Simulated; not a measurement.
Species: Mt. Configuration: [Rn] 5f14 6d7 7s1 7p1 (a chosen configuration; the ground configuration is not known).

Method: scalar-relativistic Kohn-Sham, r2SCAN, spin-polarised, spherical densities, finite nucleus; open shells are filled with parallel spins first (spin-orbit coupling, left out, can overturn this in heavy ions); meta-GGA in the generalised Kohn-Sham scheme; Fermi nuclear charge, rms radius 6.02 fm (estimated from 0.836 A^(1/3) + 0.57 fm); computed with a radial shooting solver on a logarithmic mesh with Libxc functionals.

Energy parts (hartree):
part                        energy
total                  -43594.7140
kinetic                 56391.3046
electron-nucleus      -115007.1176
Hartree                 15668.4194
exchange-correlation     -647.3204

Orbitals (lengths in bohr, moments of r in powers of bohr; <r^-3> diverges for s and p1/2; r(90%) holds 90 % of the orbital's charge):
1s up: occ. 1; eigenvalue (hartree) -6565.343; r(90%) 0.0196; <r> 0.01033; <r^2> 0.0001548
1s down: occ. 1; eigenvalue (hartree) -6565.343; r(90%) 0.0196; <r> 0.01033; <r^2> 0.0001548
2s up: occ. 1; eigenvalue (hartree) -1320.237; r(90%) 0.0685; <r> 0.04334; <r^2> 0.002258
2s down: occ. 1; eigenvalue (hartree) -1320.232; r(90%) 0.0685; <r> 0.04334; <r^2> 0.002258
2p up: occ. 3; eigenvalue (hartree) -1011.059; r(90%) 0.0709; <r> 0.04306; <r^2> 0.002286; <r^-3> 101900
2p down: occ. 3; eigenvalue (hartree) -1011.054; r(90%) 0.0709; <r> 0.04306; <r^2> 0.002286; <r^-3> 101900
3s up: occ. 1; eigenvalue (hartree) -351.6981; r(90%) 0.166; <r> 0.1128; <r^2> 0.01463
3s down: occ. 1; eigenvalue (hartree) -351.6971; r(90%) 0.166; <r> 0.1128; <r^2> 0.01463
3p up: occ. 3; eigenvalue (hartree) -268.6690; r(90%) 0.182; <r> 0.1216; <r^2> 0.01720; <r^-3> 26540
3p down: occ. 3; eigenvalue (hartree) -268.6679; r(90%) 0.182; <r> 0.1216; <r^2> 0.01720; <r^-3> 26540
3d up: occ. 5; eigenvalue (hartree) -215.1073; r(90%) 0.173; <r> 0.1120; <r^2> 0.01465; <r^-3> 2419
3d down: occ. 5; eigenvalue (hartree) -215.1042; r(90%) 0.173; <r> 0.1120; <r^2> 0.01465; <r^-3> 2419
4s up: occ. 1; eigenvalue (hartree) -99.09639; r(90%) 0.344; <r> 0.2409; <r^2> 0.06549
4s down: occ. 1; eigenvalue (hartree) -99.09258; r(90%) 0.344; <r> 0.2409; <r^2> 0.06549
4p up: occ. 3; eigenvalue (hartree) -72.14481; r(90%) 0.386; <r> 0.2679; <r^2> 0.08152; <r^-3> 7619
4p down: occ. 3; eigenvalue (hartree) -72.14197; r(90%) 0.386; <r> 0.2679; <r^2> 0.08152; <r^-3> 7618
4d up: occ. 5; eigenvalue (hartree) -51.65531; r(90%) 0.407; <r> 0.2768; <r^2> 0.08803; <r^-3> 652.8
4d down: occ. 5; eigenvalue (hartree) -51.65151; r(90%) 0.407; <r> 0.2768; <r^2> 0.08802; <r^-3> 652.8
4f up: occ. 7; eigenvalue (hartree) -32.22204; r(90%) 0.402; <r> 0.2640; <r^2> 0.08043; <r^-3> 152.5
4f down: occ. 7; eigenvalue (hartree) -32.21811; r(90%) 0.402; <r> 0.2640; <r^2> 0.08043; <r^-3> 152.5
5s up: occ. 1; eigenvalue (hartree) -24.91023; r(90%) 0.675; <r> 0.4802; <r^2> 0.2577
5s down: occ. 1; eigenvalue (hartree) -24.89944; r(90%) 0.675; <r> 0.4802; <r^2> 0.2577
5p up: occ. 3; eigenvalue (hartree) -16.09028; r(90%) 0.780; <r> 0.5516; <r^2> 0.3412; <r^-3> 2094
5p down: occ. 3; eigenvalue (hartree) -16.08143; r(90%) 0.781; <r> 0.5517; <r^2> 0.3413; <r^-3> 2093
5d up: occ. 5; eigenvalue (hartree) -8.72636; r(90%) 0.902; <r> 0.6253; <r^2> 0.4430; <r^-3> 157.4
5d down: occ. 5; eigenvalue (hartree) -8.71831; r(90%) 0.902; <r> 0.6252; <r^2> 0.4428; <r^-3> 157.4
5f up: occ. 7; eigenvalue (hartree) -1.94890; r(90%) 1.18; <r> 0.7766; <r^2> 0.7077; <r^-3> 25.25
5f down: occ. 7; eigenvalue (hartree) -1.93353; r(90%) 1.18; <r> 0.7731; <r^2> 0.6999; <r^-3> 25.39
6s up: occ. 1; eigenvalue (hartree) -4.26782; r(90%) 1.42; <r> 1.005; <r^2> 1.128
6s down: occ. 1; eigenvalue (hartree) -4.23827; r(90%) 1.41; <r> 1.000; <r^2> 1.116
6p up: occ. 3; eigenvalue (hartree) -2.01147; r(90%) 1.82; <r> 1.268; <r^2> 1.806; <r^-3> 377.8
6p down: occ. 3; eigenvalue (hartree) -1.94567; r(90%) 1.79; <r> 1.252; <r^2> 1.759; <r^-3> 390.5
6d up: occ. 5; eigenvalue (hartree) -0.33462; r(90%) 2.97; <r> 1.937; <r^2> 4.397; <r^-3> 14.26
6d down: occ. 2; eigenvalue (hartree) -0.22576; r(90%) 2.99; <r> 1.933; <r^2> 4.424; <r^-3> 14.91
7s up: occ. 1; eigenvalue (hartree) -0.41018; r(90%) 3.80; <r> 2.602; <r^2> 7.653
7s down: occ. 0; eigenvalue (hartree) -0.27928; r(90%) 3.99; <r> 2.697; <r^2> 8.282
7p up: occ. 1; eigenvalue (hartree) -0.09001; r(90%) 6.34; <r> 4.152; <r^2> 20.04; <r^-3> 27.16

The highest occupied level is 7p up at -2.449 eV. The configuration is held as typed, so some empty levels lie below it. The electron density at the nucleus is 3.073e+07 e/bohr^3 (large components only). The density falls to 0.001 e/bohr^3 at r = 4.80 bohr.

Run time: the calculation behind this needed 0.43 s (wall time) on one thread (processor not recorded).
